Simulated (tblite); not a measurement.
Compound: C₃H₁₁N₃OSi₂.
SMILES with atom numbers: `[CH3:1][N:2]([SiH3:3])[SiH2:4]/[N:5]=[CH:6]\[C:7]([NH2:8])=[O:9]` (hydrogens: H10, H11, H12 on C1; H13, H14, H15 on Si3; H16, H17 on Si4; H18 on C6; H19, H20 on N8)

Computed with GFN2-xTB (tblite), gas phase: L-BFGS steps from a force-field or distance-geometry start until the largest atomic force falls under 0.01 eV/Å.

Geometry at step 14:
```
atom  x, y, z in Å
C1     -2.4462    1.4925   -0.6039
N2     -1.7998    0.3196   -0.0592
Si3    -2.6498   -1.1808   -0.1572
Si4    -0.1634    0.4086    0.4882
N5      0.6948   -0.4398   -0.7569
C6      1.9234   -0.6379   -0.8329
C7      2.8400   -0.2030    0.2559
N8      4.1687   -0.4900    0.1196
O9      2.4074    0.3044    1.2680
H10    -3.4525    1.5922   -0.1998
H11    -1.8923    2.3912   -0.3471
H12    -2.5159    1.4688   -1.6957
H13    -3.7467   -0.9746   -1.1125
H14    -3.2494   -1.5339    1.1461
H15    -1.7670   -2.2686   -0.6074
H16     0.1248    1.8126    0.4464
H17    -0.1206   -0.3083    1.7304
H18     2.3510   -1.1854   -1.6736
H19     4.6683   -0.2290    0.9516
H20     4.6200   -0.3277   -0.7727
```

Problem. What forces act on the atoms?

Solution. 
```tsv
atom	Fx (eV/Å)	Fy (eV/Å)	Fz (eV/Å)
C1	-0.079	0.145	-0.025
N2	-0.293	0.004	-0.181
Si3	-0.116	-0.201	-0.030
Si4	-0.079	-0.237	-0.132
N5	0.132	-0.184	-0.399
C6	0.012	0.009	-0.072
C7	0.318	0.008	-0.061
N8	-0.288	0.164	-0.312
O9	-0.371	0.042	0.239
H10	-0.090	0.027	-0.010
H11	0.061	0.044	0.113
H12	-0.021	-0.147	0.004
H13	0.049	-0.040	0.002
H14	0.093	0.056	-0.048
H15	-0.085	0.139	0.061
H16	0.286	0.469	0.122
H17	0.053	-0.160	0.420
H18	0.003	0.042	0.009
H19	0.494	0.138	0.042
H20	-0.081	-0.317	0.256
```

The largest, 0.56 eV/Å, acts on H16; the rms over all components is 0.185 eV/Å. The forces sum to zero within rounding, as they must for an isolated molecule in no field.

Problem. Give the force on H16 in Eh/bohr and in nN.

Solution. 0.563 eV/Å ÷ 51.422 = 0.01094 Eh/bohr, and 0.563 eV/Å × 1.602 = 0.90 nN.

Problem. How far is this geometry from the end of the optimisation?

Solution. 0.290 eV above it, and 0.882 Å rms away after alignment. The bonds farthest from their final lengths, with half the difference of the two atoms' forces along the bond (positive lengthens):

```json
{"bond": "Si4–H17", "now (Å)": "1.435", "final (Å)": "1.464", "force along bond (eV/Å)": "+0.22"}
{"bond": "Si4–H16", "now (Å)": "1.434", "final (Å)": "1.463", "force along bond (eV/Å)": "+0.38"}
{"bond": "C7–N8", "now (Å)": "1.366", "final (Å)": "1.347", "force along bond (eV/Å)": "-0.30"}
{"bond": "Si3–H15", "now (Å)": "1.472", "final (Å)": "1.455", "force along bond (eV/Å)": "-0.13"}
{"bond": "Si4–N5", "now (Å)": "1.734", "final (Å)": "1.744", "force along bond (eV/Å)": "+0.14"}
{"bond": "N2–Si4", "now (Å)": "1.728", "final (Å)": "1.737", "force along bond (eV/Å)": "+0.10"}
```

The angle farthest from its final value is C7–N8–H19, 110.3° against 119.4°.

Of the 5 listed bonds off by 0.010 Å or more, this force points towards the final length in 5.

What follows is the cost of the whole relaxation. On one thread of an Arm Neoverse N1, shared host with 64 logical CPUs at a one-minute load of 61, this took 2.7 s wall.
